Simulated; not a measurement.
C4H12Zr (`[CH3][Zr]([CH3])([CH3])[CH3]`), relaxed with RKS PBE0-D4/def2-TZVP from a GFN2-xTB geometry. The force threshold is 0.005 eV/Å; the program also tests the step.

Total charge 0; spin multiplicity 1. Zr takes the def2 core potential.

Start:

```xyz
17

C    -1.633    0.488   -1.447
Zr   -0.002   -0.004    0.006
C     1.975    0.394   -0.967
C    -0.143   -2.162    0.586
C    -0.199    1.279    1.830
H    -1.641    1.564   -1.696
H    -1.512   -0.068   -2.394
H    -2.630    0.236   -1.044
H     2.817    0.097   -0.317
H     2.101    1.467   -1.198
H     2.080   -0.161   -1.917
H     0.570   -2.417    1.391
H     0.075   -2.828   -0.268
H    -1.154   -2.419    0.952
H    -1.216    1.223    2.260
H     0.509    0.971    2.621
H     0.004    2.341    1.603
```

(1) By how much does the energy fall, and how many steps does the optimiser take? (An estimate is asked.)

(2) Which bonds change most? (An estimate is asked.)

(3) Give the relaxed structure. (An estimate is asked.)

Answers

(1) The program gave: 0.08 eV, in 27 steps, 3 of them rejected.

(2) The calculation gave: Zr2–C4 from 2.240 to 2.217 Å; Zr2–C5 from 2.239 to 2.217 Å; Zr2–C3 from 2.239 to 2.216 Å; C1–Zr2 from 2.239 to 2.217 Å.

(3) The calculation gave: 
```xyz
17

C    -1.714    0.373   -1.356
Zr    0.000    0.000    0.000
C     1.896    0.341   -1.096
C    -0.071   -2.095    0.721
C    -0.112    1.381    1.730
H    -2.361    1.170   -0.969
H    -1.374    0.676   -2.354
H    -2.331   -0.527   -1.475
H     2.518   -0.563   -1.107
H     2.485    1.143   -0.633
H     1.709    0.627   -2.139
H    -0.142   -2.138    1.815
H     0.829   -2.648    0.426
H    -0.937   -2.628    0.312
H    -0.984    2.043    1.656
H    -0.194    0.830    2.675
H     0.781    2.015    1.793
```

Wall-clock time of a run on this molecule (17 atoms): PBE0-D4/def2-TZVP relaxation, 53 s. It ran on one NVIDIA H100 GPU, with 2 threads of AMD EPYC 7R13. The host and GPU were shared, so the time is rough. The program was a development build.
